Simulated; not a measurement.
Saddle point of CH₄Cl₂Si, singlet (CH₄Cl₂Si ([CH3][SiH]([Cl])[Cl]) → CH₃ClSi ([CH2][SiH][Cl]) + HCl; bonds formed: Cl2–H4; bonds broken: Si1–Cl2, C3–H4), PBE0-D4/def2-TZVP structure:

```xyz
8
angstrom
Si -0.5647 0.6483 0.3091
Cl -0.9796 -1.9783 -0.7583
C 1.0527 0.2813 -0.1134
H 0.1488 -1.1143 -0.5546
H -1.5657 1.2362 -0.5929
Cl -1.3149 0.3310 2.1492
H 1.4440 0.6429 -1.0588
H 1.7794 -0.0471 0.6197
```

Energies are electronic, without zero-point energy. Barriers and step energies count from the start structure reached by relaxing down the imaginary mode; all methods use the PBE0-D4 structures, on which another method's saddle can fall below an end. Computed with an electronic-structure code (basis: def2-TZVPP, with def2-QZVPP for the basis limit); correlated methods freeze the cores. B3LYP uses VWN-RPA correlation. Extrapolation: Hartree–Fock as exp(−7.88 √X), correlation as X^−2.97.

```
      method  barrier (eV)  step energy (eV)
       SPW92         3.205             3.241
      PBE-D4         3.263             3.145
     BLYP-D4         3.239             3.021
   r2SCAN-D4             ?             3.349
      B97M-V             ?             3.357
     PBE0-D4         3.560             3.378
    B3LYP-D4         3.494             3.231
  r2SCAN0-D4         3.698             3.494
    BHLYP-D4         3.829             3.495
CAM-B3LYP-D4         3.666             3.370
     wB97X-V         3.785             3.504
     wB97M-V         3.675             3.413
      B2PLYP             ?             3.292
    PBE-QIDH         3.773             3.518
  RPA on PBE         3.613             3.215
          HF         4.255             3.652
         MP2         3.689             3.398
        CCSD         3.813             3.383
     CCSD(T)         3.690             3.311
```

**Question.** Fill in the withheld barriers. (Judge from chemistry; the value comes from the calculation.)

**Answer.** The calculation gives: r2SCAN-D4 3.510; B2PLYP 3.619; B97M-V 3.631 eV. Each is the energy of the saddle less that of the start structure, by the same method.

For comparison, the barrier by CCSD(T) at an estimated basis limit (MP2 extrapolated from triple and quadruple zeta, plus CCSD(T) − MP2 in triple zeta) is 3.694 eV.

The T1 diagnostic stays at or below 0.014.

Labels in which every atom is bracketed show which atoms are joined, not bond orders.

For scale, one of the runs: CCSD(T)/def2-TZVPP, 213 basis functions, launched by `dft run in.yaml --threads 4 --pin off --events-out ev --progress --plain --max-ram 9574MiB`. The run took 33 s on 4 CPU threads of an Intel Xeon Platinum 8375C (shared host), with 2.7 GiB of host memory at its peak.
